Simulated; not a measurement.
Reaction (formal hydrolysis of the Si–Sn bond): `CC[SiH2][SnH3]` + H₂O → `CC[SiH2]O` + `[SnH4]`

Program: an electronic-structure code. Geometries: PBE0-D4/def2-TZVP. ΔE: electronic, gas phase. CBS: MP2 limit from def2 TZ/QZ plus the TZ coupled-cluster correction, frozen cores. This one scheme is used for every species. DFT in def2-TZVPP. B3LYP here is the variant with VWN-RPA as its local correlation; programs differ in this. def2 core potentials past Kr. For Sn outer-core shells are correlated without core-valence functions, which leaves a few kJ/mol of doubt a bond. One conformer a species, not always the lowest.

`CC[SiH2][SnH3]`:

```xyz
14

C     0.158   -1.236    1.443
C    -0.627   -1.296    0.137
Si    0.102   -0.232   -1.234
Sn    0.196    2.241   -0.560
H     0.183   -0.222    1.851
H     1.194   -1.553    1.302
H    -0.283   -1.884    2.205
H    -0.673   -2.326   -0.234
H    -1.664   -0.983    0.296
H     1.487   -0.685   -1.550
H    -0.710   -0.353   -2.478
H    -1.352    2.807   -0.102
H     0.749    3.223   -1.844
H     1.241    2.498    0.770
```

H₂O:

Z-matrix (Å, degrees):
```
O
H 1 0.960
H 1 0.960 2 105.1
```

`CC[SiH2]O`:

Z-matrix (Å, degrees):
```
C
C 1 1.526
H 1 1.094 2 111.5
H 1 1.093 2 111.3 3 -120.0
H 1 1.093 2 111.8 3 120.2
Si 2 1.868 1 113.6 3 58.5
H 2 1.096 1 110.5 3 -179.4
H 2 1.097 1 110.5 3 -62.4
O 6 1.653 2 112.4 1 59.9
H 6 1.494 2 108.7 1 -61.8
H 6 1.484 2 110.7 1 177.7
H 9 0.957 6 117.6 2 -78.7
```

`[SnH4]`:

Cartesian coordinates in Å:
```
Sn 0.000 0.000 0.000
H 1.481 -0.542 -0.645
H -0.490 -1.045 1.254
H -1.183 0.010 -1.226
H 0.192 1.576 0.617
```

```csv
level,ΔE (kJ/mol),difference from CCSD(T)/CBS
PBE-D4,-46.3,8.5
ωB97M-V,-67.8,-13.0
B3LYP,-71.2,-16.4
HF/def2-TZVPP,-90.7,-35.9
SCS-MP2/def2-TZVPP,-70.0,-15.2
CCSD(T)/def2-TZVPP,-63.8,-9.0
HF/def2-QZVPP,-91.3,-36.5
SCS-MP2/def2-QZVPP,-65.5,-10.7
MP2/CBS(def2),-53.8,1.0
CCSD/CBS(def2),-58.2,-3.4
CCSD(T)/CBS,-54.8,0
```

Largest T1 diagnostic among the species: 0.013.

The D4 term adds +7.9 kJ/mol with B3LYP and +4.7 kJ/mol with PBE0; it sums over pairs of atoms, weighted by their polarisabilities, and B3LYP, whose exchange is more repulsive, gets the larger term. From PBE to PBE0 (25 % exact exchange), in def2-TZVPP and without D4, ΔE moves by −4.2 kJ/mol. In def2-TZVPP, CCSD(T) changes the Hartree–Fock value by +26.9 kJ/mol (the triples alone add +3.4 kJ/mol) and MP2 changes it by +27.9 kJ/mol.

CCSD(T)/CBS has its own doubt, a few kJ/mol and more with outer-core shells, so smaller differences from it don't rank the levels.

Wall-clock times of runs on species here (3 to 14 atoms): PBE0-D4/def2-TZVPP single point (4 runs), 0.2 to 1.6 s each on 2 to 4 threads, plus one NVIDIA H100 GPU for one of the runs; CCSD(T)/def2-QZVPP single point (2 runs), 1.4 to 3.9 s each on 2 threads, plus one NVIDIA H100 GPU for one of the runs; CCSD(T)/def2-TZVPP single point (4 runs), 0.3 to 39 s each on 2 to 4 threads, plus one NVIDIA H100 GPU for one of the runs; PBE0-D4/def2-TZVP vibrational analysis (3 runs), 0.8 to 65 s each on 2 to 4 threads. They ran on AMD EPYC 7R13 or Intel Xeon Platinum 8581C (where recorded). Some hosts and some GPUs were shared, and the program was a development build.
